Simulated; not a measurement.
Ce XIX, configuration [Kr] 4d4. All-electron calculation, Dirac Kohn-Sham, PBE, spin-unpolarised, spherical densities, finite nucleus; open shells are shared between the two j in proportion to 2j + 1; Fermi nuclear charge, rms radius 4.8771 fm. Program: a radial shooting solver on a logarithmic mesh with Libxc functionals.

Unscreened Slater integrals over Kohn-Sham orbitals (hartree). Large and small components are both included. Empty in this configuration: 5s1/2.

integral,value
"F0(4d5/2,4d5/2)",1.3622
"F2(4d5/2,4d5/2)",0.70052
"F4(4d5/2,4d5/2)",0.47502
"F0(4d5/2,4d3/2)",1.3686
"F2(4d5/2,4d3/2)",0.70338
"G2(4d5/2,4d3/2)",0.70209
"G4(4d5/2,4d3/2)",0.47610
"F0(4d5/2,4p3/2)",1.3843
"F2(4d5/2,4p3/2)",0.71718
"G1(4d5/2,4p3/2)",0.90367
"G3(4d5/2,4p3/2)",0.57410
"F0(4d5/2,4p1/2)",1.4064
"G3(4d5/2,4p1/2)",0.58118
"F0(4d5/2,5s1/2)",0.94159
"G2(4d5/2,5s1/2)",0.11352
"F0(4d3/2,4d3/2)",1.3752
"F2(4d3/2,4d3/2)",0.70647
"F0(4d3/2,4p3/2)",1.3911
"F2(4d3/2,4p3/2)",0.72040
"G1(4d3/2,4p3/2)",0.90505
"G3(4d3/2,4p3/2)",0.57558
"F0(4d3/2,4p1/2)",1.4136
"G1(4d3/2,4p1/2)",0.92524
"F0(4d3/2,5s1/2)",0.94351
"G2(4d3/2,5s1/2)",0.11158
"F0(4p3/2,4p3/2)",1.4100
"F2(4p3/2,4p3/2)",0.74240
"F0(4p3/2,4p1/2)",1.4332
"G2(4p3/2,4p1/2)",0.74913
"F0(4p3/2,5s1/2)",0.94847
"G1(4p3/2,5s1/2)",0.094194
"F0(4p1/2,4p1/2)",1.4581
"F0(4p1/2,5s1/2)",0.95498
"G1(4p1/2,5s1/2)",0.093107
"F0(5s1/2,5s1/2)",0.79317

Cost: the calculation behind this took 0.1 s on one thread (processor not recorded).
